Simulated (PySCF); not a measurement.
Calculation: PBE0-D4/def2-TZVP run with PySCF.

```python
import json, numpy as np
from pyscf import gto, dft
from fastk import lowrank_exchange
atoms = """
O      2.048470    -0.009182    -0.052161
C      0.920849    -0.001558     0.065447
Si    -0.878853     0.017101     0.555376
H     -1.050397    -1.144864    -0.399765
H     -1.040072     1.138501    -0.448792
"""
def scf(charge, spin, dm0=None):
    mol = gto.M(atom=atoms, basis='def2-tzvp', ecp={}, charge=charge, spin=spin, verbose=4, max_memory=3780)
    mf = dft.KS(mol, xc='pbe0').density_fit(auxbasis="def2-universal-jkfit")
    mf.disp = 'd4'
    mf.grids.level = 3
    mf.conv_tol = 1e-8
    mf.max_cycle = 60
    mf.kernel(dm0)
    if not mf.converged:
        mf = mf.newton().run(mf.mo_coeff, mf.mo_occ).undo_soscf()
    return mf
mf = scf(0, 0)
lowrank_exchange(mf)  # same exchange matrices as the stock routine, built faster for response steps
e, occ = np.ravel(mf.mo_energy), np.ravel(mf.mo_occ)
ev = 27.211386245988
occupied, empty = np.sort(e[occ > 0]) * ev, np.sort(e[occ == 0]) * ev
print("highest occupied levels (eV):", np.round(occupied[-6:], 3))
print("lowest empty levels (eV):", np.round(empty[:6], 3))
res = dict(converged=bool(mf.converged), energy=mf.e_tot, dispersion=float(mf.get_dispersion()) if mf.do_disp() else 0.0, nlc=bool(mf.do_nlc()), nao=mf.mol.nao, cycles=mf.cycles,
           occupied=occupied[-8:].tolist(), empty=empty[:8].tolist(), dipole=mf.dip_moment().tolist(), s2=float(mf.spin_square()[0]),
           mulliken=mf.mulliken_pop(verbose=3)[1].tolist(), meta_lowdin=mf.mulliken_meta(verbose=3)[1].tolist())
mf.grids = dft.gen_grid.Grids(mf.mol).set(level=1).build()  # coarser grid for the response steps
for singlet, n in ((True, 6), (False, 3)):
    td = mf.TDA(); td.singlet = singlet; td.nstates = n; td.conv_tol = 1e-4; td.kernel(); td.analyze(verbose=3)
    res["singlets" if singlet else "triplets"] = dict(e=(td.e * ev).tolist(), converged=np.ravel(td.converged).tolist(), f=td.oscillator_strength().tolist() if singlet else None)
dm = mf.make_rdm1()
res["vertical"] = []
for charge, spin in [(1, 1)]:
    ion = scf(charge, spin, np.array([dm / 2, dm / 2]) if dm.ndim == 2 else dm.sum(0))
    res["vertical"].append(dict(charge=charge, spin=spin, energy=ion.e_tot, converged=bool(ion.converged), s2=float(ion.spin_square()[0]), homo=float(np.ravel(ion.mo_energy)[np.ravel(ion.mo_occ) > 0].max() * ev)))
json.dump(res, open("result.json", "w"))
```

Output (fastk is a local helper that only speeds up exchange builds; the second block of atomic charges is the meta-Löwdin one):

```
nuclear repulsion = 81.3580536510411
number of shells = 43
number of NR pGTOs = 171
number of NR cGTOs = 111
basis = def2-tzvp
ecp = {}

******** <class 'pyscf.df.df_jk.DFRKS'> ********
method = DFRKS
initial guess = minao
damping factor = 0
level_shift factor = 0
DIIS = <class 'pyscf.scf.diis.CDIIS'>
diis_start_cycle = 1
diis_space = 8
diis_damp = 0
SCF conv_tol = 1e-08
SCF conv_tol_grad = None
SCF max_cycles = 60
direct_scf = False
XC library pyscf.dft.libxc version 7.1.2
    S. Lehtola, C. Steigemann, M. J. T. Oliveira, and M. A. L. Marques,  SoftwareX 7, 1–5 (2018)
XC functionals = pbe0
    C. Adamo and V. Barone,  J. Chem. Phys. 110, 6158 (1999)
    M. Ernzerhof and G. E. Scuseria,  J. Chem. Phys. 110, 5029 (1999)
radial grids:
    Treutler-Ahlrichs [JCP 102, 346 (1995); DOI:10.1063/1.469408] (M4) radial grids

becke partition: Becke, JCP 88, 2547 (1988); DOI:10.1063/1.454033
grids dens level: 3
symmetrized grids: False
small_rho_cutoff = 0
Initial guess from minao.
tot grids = 67000
******** <class 'pyscf.df.df.DF'> ********
auxbasis = def2-universal-jkfit
Calc dispersion correction with DFTD4.
Parameters: xc=pbe0, atm=True
init E= -403.974223807582
  HOMO = -0.241141294057122  LUMO = -0.0927942450143769  gap/eV = 4.03673
cycle= 1 E= -403.712041968699  delta_E= 0.262  |g|= 0.573  |ddm|= 1.79
  HOMO = -0.254725805309661  LUMO = -0.0721148263918447  gap/eV = 4.96910
cycle= 2 E= -403.438433190453  delta_E= 0.274  |g|= 1.36  |ddm|= 0.757
  HOMO = -0.244285332167124  LUMO = -0.0729314555210812  gap/eV = 4.66278
cycle= 3 E= -403.771857155204  delta_E= -0.333  |g|= 0.0708  |ddm|= 0.555
  HOMO = -0.25212871190967  LUMO = -0.0593387584173359  gap/eV = 5.24608
cycle= 4 E= -403.77249419627  delta_E= -0.000637  |g|= 0.0622  |ddm|= 0.13
  HOMO = -0.251280227610813  LUMO = -0.067839990813801  gap/eV = 4.99166
cycle= 5 E= -403.773782314788  delta_E= -0.00129  |g|= 0.00766  |ddm|= 0.0597
  HOMO = -0.250698560524107  LUMO = -0.0666869900169053  gap/eV = 5.00721
cycle= 6 E= -403.773796389098  delta_E= -1.41e-05  |g|= 0.00168  |ddm|= 0.00676
  HOMO = -0.250582378677073  LUMO = -0.0668240425170001  gap/eV = 5.00032
cycle= 7 E= -403.773797395943  delta_E= -1.01e-06  |g|= 0.000264  |ddm|= 0.00193
  HOMO = -0.250629206421905  LUMO = -0.0668593374851058  gap/eV = 5.00063
cycle= 8 E= -403.773797419911  delta_E= -2.4e-08  |g|= 9.27e-05  |ddm|= 0.000396
  HOMO = -0.250616993660941  LUMO = -0.0668469543158537  gap/eV = 5.00064
cycle= 9 E= -403.773797422549  delta_E= -2.64e-09  |g|= 1.67e-05  |ddm|= 0.000112
  HOMO = -0.2506200823725  LUMO = -0.0668457052291185  gap/eV = 5.00076
Extra cycle  E= -403.773797422493  delta_E= 5.64e-11  |g|= 2.58e-05  |ddm|= 2.76e-05
converged SCF energy = -403.773797422493
highest occupied levels (eV): [-15.591 -14.014 -13.987 -11.229  -9.602  -6.82 ]
lowest empty levels (eV): [-1.819 -1.608  0.398  1.156  1.492  2.986]
Calc dispersion correction with DFTD4.
Parameters: xc=pbe0, atm=True
Dipole moment(X, Y, Z, Debye):  0.43186, -0.00772, -0.26836
 ** Mulliken atomic charges  **
charge of    0O =     -0.03687
charge of    1C =      0.17062
charge of    2Si =     -0.15745
charge of    3H =      0.01185
charge of    4H =      0.01186
 ** Mulliken atomic charges  **
charge of    0O =     -0.16111
charge of    1C =      0.28889
charge of    2Si =     -0.02312
charge of    3H =     -0.05233
charge of    4H =     -0.05233
tot grids = 21720

******** <class 'pyscf.tdscf.rks.TDA'> for <class 'pyscf.df.df_jk.DFRKS'> ********
nstates = 6 singlet
deg_eia_thresh = 1.000e-03
wfnsym = None
conv_tol = 0.0001
eigh lindep = 1e-12
eigh level_shift = 0
eigh max_cycle = 100

Excitation energies (eV)
[3.39351661 4.97962632 6.10903881 6.56492507 6.93958297 7.04262128]

** Singlet excitation energies and oscillator strengths **
Excited State   1:      3.39352 eV    365.36 nm  f=0.0022
Excited State   2:      4.97963 eV    248.98 nm  f=0.1921
Excited State   3:      6.10904 eV    202.95 nm  f=0.0871
Excited State   4:      6.56493 eV    188.86 nm  f=0.0016
Excited State   5:      6.93958 eV    178.66 nm  f=0.0968
Excited State   6:      7.04262 eV    176.05 nm  f=0.1434

******** <class 'pyscf.tdscf.rks.TDA'> for <class 'pyscf.df.df_jk.DFRKS'> ********
nstates = 3 triplet
deg_eia_thresh = 1.000e-03
wfnsym = None
conv_tol = 0.0001
eigh lindep = 1e-12
eigh level_shift = 0
eigh max_cycle = 100

Excitation energies (eV)
[2.81306822 3.0429596  4.86826605]

** Triplet excitation energies and oscillator strengths **
Excited State   1:      2.81307 eV    440.74 nm  f=0.0000
Excited State   2:      3.04296 eV    407.45 nm  f=0.0000
Excited State   3:      4.86827 eV    254.68 nm  f=0.0000

nuclear repulsion = 81.3580536510411
number of shells = 43
number of NR pGTOs = 171
number of NR cGTOs = 111
basis = def2-tzvp
ecp = {}

******** <class 'pyscf.df.df_jk.DFUKS'> ********
method = DFUKS
initial guess = minao
damping factor = 0
level_shift factor = 0
DIIS = <class 'pyscf.scf.diis.CDIIS'>
diis_start_cycle = 1
diis_space = 8
diis_damp = 0
SCF conv_tol = 1e-08
SCF conv_tol_grad = None
SCF max_cycles = 60
direct_scf = False
number electrons alpha = 15  beta = 14
XC library pyscf.dft.libxc version 7.1.2
    S. Lehtola, C. Steigemann, M. J. T. Oliveira, and M. A. L. Marques,  SoftwareX 7, 1–5 (2018)
XC functionals = pbe0
    C. Adamo and V. Barone,  J. Chem. Phys. 110, 6158 (1999)
    M. Ernzerhof and G. E. Scuseria,  J. Chem. Phys. 110, 5029 (1999)
radial grids:
    Treutler-Ahlrichs [JCP 102, 346 (1995); DOI:10.1063/1.469408] (M4) radial grids

becke partition: Becke, JCP 88, 2547 (1988); DOI:10.1063/1.454033
grids dens level: 3
symmetrized grids: False
small_rho_cutoff = 0
tot grids = 67000
******** <class 'pyscf.df.df.DF'> ********
auxbasis = def2-universal-jkfit
Calc dispersion correction with DFTD4.
Parameters: xc=pbe0, atm=True
init E= -403.773292099308
  alpha nocc = 15  HOMO = -0.250617148547505  LUMO = -0.0668484015214216
  beta  nocc = 14  HOMO = -0.352868788524368  LUMO = -0.250617148547491

WARN: HOMO -0.250617148547505 >= LUMO -0.250617148547491

cycle= 1 E= -403.41393965821  delta_E= 0.359  |g|= 0.167  |ddm|= 0.64
  alpha nocc = 15  HOMO = -0.589704989985805  LUMO = -0.322723457999536
  beta  nocc = 14  HOMO = -0.628739184504653  LUMO = -0.467393598555688
  HOMO = -0.589704989986  LUMO = -0.467393598556  gap/eV = 3.32826
cycle= 2 E= -403.427506294611  delta_E= -0.0136  |g|= 0.173  |ddm|= 0.454
  alpha nocc = 15  HOMO = -0.555172264825742  LUMO = -0.310478811890554
  beta  nocc = 14  HOMO = -0.604390347418459  LUMO = -0.426211569770253
  HOMO = -0.555172264826  LUMO = -0.42621156977  gap/eV = 3.50920
cycle= 3 E= -403.438149562319  delta_E= -0.0106  |g|= 0.112  |ddm|= 0.153
  alpha nocc = 15  HOMO = -0.547571206681944  LUMO = -0.304064706622586
  beta  nocc = 14  HOMO = -0.598103204949766  LUMO = -0.415216717030255
  HOMO = -0.547571206682  LUMO = -0.41521671703  gap/eV = 3.60155
cycle= 4 E= -403.442284668728  delta_E= -0.00414  |g|= 0.0189  |ddm|= 0.0519
  alpha nocc = 15  HOMO = -0.546432787810261  LUMO = -0.301061239007561
  beta  nocc = 14  HOMO = -0.593356780675364  LUMO = -0.410549263654076
  HOMO = -0.54643278781  LUMO = -0.410549263654  gap/eV = 3.69758
cycle= 5 E= -403.442457225158  delta_E= -0.000173  |g|= 0.00541  |ddm|= 0.0159
  alpha nocc = 15  HOMO = -0.546661539703656  LUMO = -0.302112768625011
  beta  nocc = 14  HOMO = -0.593803274004472  LUMO = -0.409647791646442
  HOMO = -0.546661539704  LUMO = -0.409647791646  gap/eV = 3.72833
cycle= 6 E= -403.442478212753  delta_E= -2.1e-05  |g|= 0.00138  |ddm|= 0.00613
  alpha nocc = 15  HOMO = -0.546947379258931  LUMO = -0.301788374013732
  beta  nocc = 14  HOMO = -0.593910457087482  LUMO = -0.40951356340446
  HOMO = -0.546947379259  LUMO = -0.409513563404  gap/eV = 3.73976
cycle= 7 E= -403.442480581359  delta_E= -2.37e-06  |g|= 0.00065  |ddm|= 0.00261
  alpha nocc = 15  HOMO = -0.546938466861398  LUMO = -0.302009656528811
  beta  nocc = 14  HOMO = -0.593818686873782  LUMO = -0.409470417669546
  HOMO = -0.546938466861  LUMO = -0.40947041767  gap/eV = 3.74070
cycle= 8 E= -403.442481049011  delta_E= -4.68e-07  |g|= 0.000238  |ddm|= 0.000823
  alpha nocc = 15  HOMO = -0.5469512346153  LUMO = -0.302006649603237
  beta  nocc = 14  HOMO = -0.593864147864558  LUMO = -0.409470279548586
  HOMO = -0.546951234615  LUMO = -0.409470279549  gap/eV = 3.74105
cycle= 9 E= -403.442481163459  delta_E= -1.14e-07  |g|= 0.000118  |ddm|= 0.000417
  alpha nocc = 15  HOMO = -0.54695317717426  LUMO = -0.302014176396029
  beta  nocc = 14  HOMO = -0.593854121101124  LUMO = -0.409470655055017
  HOMO = -0.546953177174  LUMO = -0.409470655055  gap/eV = 3.74109
cycle= 10 E= -403.442481206146  delta_E= -4.27e-08  |g|= 3.89e-05  |ddm|= 0.000313
  alpha nocc = 15  HOMO = -0.546950843116399  LUMO = -0.302011978827871
  beta  nocc = 14  HOMO = -0.593856759959735  LUMO = -0.409469977500351
  HOMO = -0.546950843116  LUMO = -0.4094699775  gap/eV = 3.74104
cycle= 11 E= -403.442481211066  delta_E= -4.92e-09  |g|= 1.38e-05  |ddm|= 0.000116
  alpha nocc = 15  HOMO = -0.546953933333512  LUMO = -0.302012483924326
  beta  nocc = 14  HOMO = -0.593858228265717  LUMO = -0.40947207097831
  HOMO = -0.546953933334  LUMO = -0.409472070978  gap/eV = 3.74107
Extra cycle  E= -403.442481211323  delta_E= -2.58e-10  |g|= 1.58e-05  |ddm|= 2.57e-05
converged SCF energy = -403.442481211323  <S^2> = 0.75359973  2S+1 = 2.0035965
```

Cost: roughly 50 core-seconds.
